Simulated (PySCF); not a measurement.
Al2(mu-NH2)2(H)4 (Al2H8N2), SMILES [NH2][AlH2].[NH2][AlH2] (of the two monomers; the molecule is their bridged dimer), neutral, multiplicity 1.

Geometry: B3LYP-D3(BJ)/def2-SVP. The isomer is the one that the SMILES or the coordinates give; other isomers of the formula were not compared.

Computed with PySCF with M06-2X/def2-TZVP.

Symmetry labels are those of the subgroup D2h that the program uses (full group D2h).

Computed valence orbital energies around the gap with their symmetry:
```
orbital  symmetry  energy (eV)
-------  --------  -----------
HOMO−7        B1g       -15.43
HOMO−6        B1u       -13.32
HOMO−5        B2u       -12.22
HOMO−4        B3g       -11.15
HOMO−3         Ag       -10.92
HOMO−2        B1u        -9.39
HOMO−1        B2g        -9.18
HOMO          B3u        -9.15
LUMO          B2u         0.31
LUMO+1         Ag         0.87
LUMO+2        B3g         1.68
LUMO+3         Ag         2.05
```
